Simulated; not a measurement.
Problem. Spin polarisation of the 4p5 shell in the rubidium ion Rb2+. Start: [Ar] 3d10 4s2 4p(up 2.5, down 2.5); electrons of 4p are moved from spin down to spin up, other shells keep equal spins. Calculated with a radial shooting solver on a logarithmic mesh with Libxc functionals: scalar-relativistic Kohn-Sham, LDA (Slater exchange, Perdew-Wang correlation), spin-polarised, spherical densities, point nucleus. Estimate the energy gained and the exchange splitting at a moment of 1 Bohr magnetons.

Solution. At moment 1 the spin-polarisation energy is -0.211 eV and the 4p exchange splitting 0.843 eV, that is 0.843 eV per Bohr magneton; E = -I m^2/4 would give I = 0.842 eV.

Of two timed runs behind this, the shorter took 0.22 s of wall time and the longer 0.23 s, on one thread (processor not recorded).
